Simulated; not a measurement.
Isolated molecules relaxed with PBE0-D4/def2-TZVP; ΔE leaves out vibrations. CBS: MP2 limit from def2 TZ/QZ plus the TZ coupled-cluster correction, frozen cores. Functionals use def2-TZVPP. HSE06 is defined as in plane-wave codes. Elements past krypton have def2 core potentials. For In outer-core shells are correlated without core-valence functions, which leaves a few kJ/mol of doubt a bond. Each species was taken in one conformer, which may not be the lowest.

Reaction (ligand exchange at the In–C bond): `N[CH](F)[InH2]` + ethylmethylamine → `CC[N](C)[InH2]` + `NCF`

```
             level  ΔE (kcal/mol)  difference from CCSD(T)/CBS
         revPBE-D4          -13.1                          3.4
            B97M-V          -15.0                          1.5
          HSE06-D4          -13.3                          3.2
            B2PLYP          -14.4                          2.1
            revPBE          -10.7                          5.8
            r2SCAN          -13.8                          2.7
             HSE06          -12.4                          4.1
           LC-ωPBE          -12.4                          4.1
    MP2/def2-TZVPP          -17.3                         -0.8
SCS-MP2/def2-QZVPP          -16.7                         -0.2
       CCSD(T)/CBS          -16.5                            0
```

Largest T1 diagnostic among the species: 0.016.

The D4 term adds −1.8 kcal/mol with B3LYP and −1.0 kcal/mol with PBE0; it sums over pairs of atoms, weighted by their polarisabilities, and B3LYP, whose exchange is more repulsive, gets the larger term. In def2-TZVPP, CCSD(T) changes the Hartree–Fock value by −3.7 kcal/mol (the triples alone add −0.8 kcal/mol) and MP2 changes it by −5.1 kcal/mol.

CCSD(T)/CBS has its own doubt, a few kJ/mol and more with outer-core shells, so smaller differences from it don't rank the levels.

B3LYP here is the variant with VWN-RPA as its local correlation; programs differ in this.

Wall times of runs on species here (7 to 15 atoms): revPBE-D4/def2-TZVPP single point (4 runs), 0.85 to 1.9 s each; PBE-D4/def2-TZVPP single point (4 runs), 1.1 to 2.4 s each; PBE0-D4/def2-TZVPP single point (4 runs), 1.1 to 2.9 s each; PBE0-D4/def2-TZVP relaxation (4 runs), 8 to 32 s each; MP2/def2-QZVPP single point (4 runs), 6 to 29 s each; CCSD(T)/def2-TZVPP single point (4 runs), 13 s to 6.5 min each. They ran on 2 to 8 threads of Arm Neoverse V1 or Arm Neoverse V2 (where recorded). Some hosts were shared with other jobs. The program was a development build.
